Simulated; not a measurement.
Reaction (redistribution): `[F][Hf]([F])([Cl])[Cl]` + `N[SiH2]C(O)(F)F` → `[NH2][Hf]([F])([F])[Cl]` + `OC(F)(F)[SiH2]Cl`

Program: an electronic-structure code. Geometries: PBE0-D4/def2-TZVP. ΔE: electronic, gas phase. CCSD(T)/CBS adds triple-zeta CCSD(T) − MP2 to the extrapolated MP2 energy (def2 sets, frozen cores). Functionals use def2-TZVPP. Elements past krypton have def2 core potentials. For Hf outer-core shells are correlated without core-valence functions, which leaves a few kJ/mol of doubt a bond. Each species was taken in one conformer, which may not be the lowest.

`[F][Hf]([F])([Cl])[Cl]`:

```xyz
5

F     0.708    1.170    1.374
Hf    0.077   -0.006    0.042
F     1.377   -1.345   -0.232
Cl   -1.911   -0.991    0.757
Cl   -0.251    1.173   -1.941
```

`N[SiH2]C(O)(F)F`:

Cartesian coordinates in Å:
```
N -0.706 -1.567 0.898
Si 0.482 -0.868 -0.107
C 0.319 1.047 -0.311
O -0.867 1.390 -0.865
F 1.349 1.542 -1.071
F 0.462 1.682 0.900
H -0.659 -1.446 1.896
H -1.660 -1.636 0.582
H 1.820 -1.075 0.492
H 0.373 -1.424 -1.476
H -0.912 2.354 -0.939
```

`[NH2][Hf]([F])([F])[Cl]`:

Cartesian coordinates in Å:
```
N 0.910 -0.321 -0.806
Hf -0.478 0.164 0.561
F 0.256 1.545 1.641
F -0.889 -1.420 1.529
Cl -2.426 0.956 -0.505
H 1.019 -1.229 -1.237
H 1.609 0.305 -1.182
```

`OC(F)(F)[SiH2]Cl`:

```xyz
9

O     0.701   -1.321   -0.669
C    -0.329   -0.630   -0.141
F    -0.811   -1.267    0.966
F    -1.389   -0.611   -1.015
Si    0.160    1.191    0.249
Cl    1.653    1.191    1.638
H     0.420   -2.234   -0.830
H    -1.037    1.858    0.801
H     0.633    1.822   -1.000
```

```
       level  ΔE (eV)
   r2SCAN-D4     0.55
         PBE     0.49
      r2SCAN     0.55
HF/CBS(def2)     0.65
```

Task: What does CCSD(T)/CBS give? (An estimate is asked.)

Result: Computed: +0.54 eV. The listed levels differ from it by 0.01, -0.05, 0.01, 0.11 eV.

Largest T1 diagnostic among the species: 0.015.

From PBE to PBE0 (25 % exact exchange), in def2-TZVPP and without D4, ΔE moves by +0.03 eV. In def2-TZVPP, CCSD(T) changes the Hartree–Fock value by −0.10 eV (the triples alone add −0.00 eV) and MP2 changes it by −0.10 eV.

CCSD(T)/CBS has its own doubt, a few kJ/mol and more with outer-core shells, so smaller differences from it don't rank the levels.

Wall times of runs on species here (5 to 11 atoms): PBE0-D4/def2-TZVPP single point (4 runs), 2.3 to 3.6 s each; r2SCAN-D4/def2-TZVPP single point (4 runs), 4.1 to 5.5 s each; PBE0-D4/def2-TZVP relaxation (4 runs), 14 to 38 s each; PBE0-D4/def2-TZVP vibrational analysis (2 runs), 71 to 72 s each; CCSD(T)/def2-TZVPP single point (4 runs), 2 to 5.4 min each. They ran on 4 threads of Arm Neoverse V1 or Arm Neoverse V2. The hosts were shared, so the times are rough. The program was a development build.
